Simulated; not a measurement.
`B[SiH2]/C=C/O` + `CB(Cl)Cl` → `BB(C)Cl` + `O/C=C/[SiH2]Cl`  (redistribution)

Gas-phase electronic energies from the program, PBE0-D4/def2-TZVP geometries. CCSD(T)/CBS adds triple-zeta CCSD(T) − MP2 to the extrapolated MP2 energy (def2 sets, frozen cores). Double bonds are as drawn, so ΔE can hold a change between cis and trans. DFT in def2-TZVPP. B3LYP here is the variant with VWN-RPA as its local correlation; programs differ in this. Each species was taken in one conformer, which may not be the lowest.

**Question.** Is it downhill or uphill in electronic energy at CCSD(T)/CBS, and by how much? (Estimate.)

**Answer.** The program gave: Downhill: ΔE = -29.7 kJ/mol.

**Question.** What do these levels give: PBE-D4, r2SCAN-D4, B3LYP-D4, B2PLYP, r2SCAN, PBE0, MP2/def2-TZVPP, CCSD/def2-TZVPP, HF/def2-QZVPP, MP2/def2-QZVPP, SCS-MP2/def2-QZVPP, MP2/CBS(def2)? (Best estimate.)

**Answer.** The calculation gave: PBE-D4 6.0, r2SCAN-D4 -7.2, B3LYP-D4 -37.3, B2PLYP -34.0, r2SCAN -7.7, PBE0 -8.1, MP2/def2-TZVPP -10.0, CCSD/def2-TZVPP -38.1, HF/def2-QZVPP -109.0, MP2/def2-QZVPP -14.0, SCS-MP2/def2-QZVPP -35.8, MP2/CBS(def2) -15.9 kJ/mol.

Largest T1 diagnostic among the species: 0.013.

In def2-TZVPP, CCSD(T) changes the Hartree–Fock value by +83.4 kJ/mol (the triples alone add +14.3 kJ/mol) and MP2 changes it by +97.2 kJ/mol. From PBE to PBE0 (25 % exact exchange), in def2-TZVPP and without D4, ΔE moves by −11.2 kJ/mol.

Wall-clock times of runs on species here (7 to 12 atoms): PBE-D4/def2-TZVPP single point (4 runs), 1.4 to 2.9 s each; B3LYP-D4/def2-TZVPP single point (4 runs), 2.6 to 5.5 s each; PBE0-D4/def2-TZVP relaxation (4 runs), 30 to 60 s each; CCSD(T)/def2-TZVPP single point (4 runs), 28 s to 2.1 min each. They ran on 2 to 4 threads of Arm Neoverse V1 or Arm Neoverse V2. The hosts were shared with other jobs. The program was a development build.
